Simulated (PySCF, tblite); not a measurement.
Isomers of C7H10ClN3, one GFN2-xTB conformer each. Single-point energies are computed at PBE0/pcSseg-1 (PySCF, gas phase, no added dispersion term), electronic only.

Question: Rank them by PBE0/pcSseg-1 energy, lowest first (kcal/mol).
A. `[Cl:1][c:2]1[n:3][n:4][cH:5][n:6]1[CH:7]1[CH2:8][CH2:9][CH2:10][CH2:11]1` with C5–N6–C7–C8 52°, N6–C7–C8–C9 -111°, C7–C8–C9–C10 -32°, C8–C9–C10–C11 42°, C9–C10–C11–C7 -35°
B. `CC(C)(C)c1cnnnc1Cl`

Answer: A (0.0), B (33.1).

As drawn, the higher has a quaternary carbon, which the lower lacks. GFN2-xTB itself gives, in the same order: 0.0, 43.9. Both levels put the same isomer lowest.

Which frontier levels, dipoles and rotational constants go with these structures?

| SMILES | HOMO (eV, PBE0/pcSseg-1) | LUMO (eV) | dipole (D) | A, B, C (MHz) |
| --- | --- | --- | --- | --- |
| Clc1nncn1C1CCCC1 | -7.41 | 0.12 | 6.57 | 1721, 675.3, 552.3 |
| CC(C)(C)c1cnnnc1Cl | -7.33 | -1.95 | 5.72 | 1269, 958.4, 621.1 |

What happens when harmonic zero-point energies from GFN2-xTB frequencies are added?

```
            SMILES  ZPE (kcal/mol)  electronic (kcal/mol)  with ZPE (kcal/mol)
  Clc1nncn1C1CCCC1           105.7                    0.0                  0.0
CC(C)(C)c1cnnnc1Cl           102.6                   33.1                 30.1
```

The zero-point energies span 3.1 kcal/mol. The order is unchanged.

Wall-clock times with 21 atoms in the input: PBE0/pcSseg-1 NMR shielding in PySCF (2 runs), 56 to 78 s each. They ran on one thread of Arm Neoverse V1 or Arm Neoverse V2. The times give a sense of scale. The hosts were shared with other jobs.
